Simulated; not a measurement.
Reaction (cleavage of the Si–Si bond): `[SiH3][Si]1([SiH3])BC1` + `C=CCN` → `C=CCN[SiH3]` + `[SiH3][SiH]1BC1`

Calculated with an electronic-structure code (gas phase, PBE0-D4/def2-TZVP geometries, no zero-point term in ΔE). CBS: MP2 limit from def2 TZ/QZ plus the TZ coupled-cluster correction, frozen cores. Functionals use def2-TZVPP. B3LYP here is the variant with VWN-RPA as its local correlation; programs differ in this. Each species was taken in one conformer, which may not be the lowest.

Task: Is it downhill or uphill in electronic energy at CCSD(T)/CBS, and by how much? (Best estimate.)

Result: Computed: Downhill: ΔE = -0.36 eV.

Task: What do these levels give: PBE-D4, B3LYP-D4, ωB97M-V, B2PLYP, B3LYP, CCSD/def2-TZVPP? (An estimate is asked.)

Result: the program gave: PBE-D4 -0.20, B3LYP-D4 -0.38, ωB97M-V -0.42, B2PLYP -0.40, B3LYP -0.39, CCSD/def2-TZVPP -0.39 eV.

Largest T1 diagnostic among the species: 0.015.

From PBE to PBE0 (25 % exact exchange), in def2-TZVPP and without D4, ΔE moves by −0.05 eV. In def2-TZVPP, CCSD(T) changes the Hartree–Fock value by +0.18 eV (the triples alone add +0.03 eV) and MP2 changes it by +0.13 eV.

Wall-clock times of runs on species here (11 to 14 atoms): PBE-D4/def2-TZVPP single point (4 runs), 2 to 3.4 s each; CCSD(T)/def2-TZVPP single point (4 runs), 61 s to 7.4 min each. They ran on 2 to 4 threads of Arm Neoverse V2 or Intel Xeon Platinum 8375C (where recorded). Some hosts were shared, so the times are rough. The program was a development build.
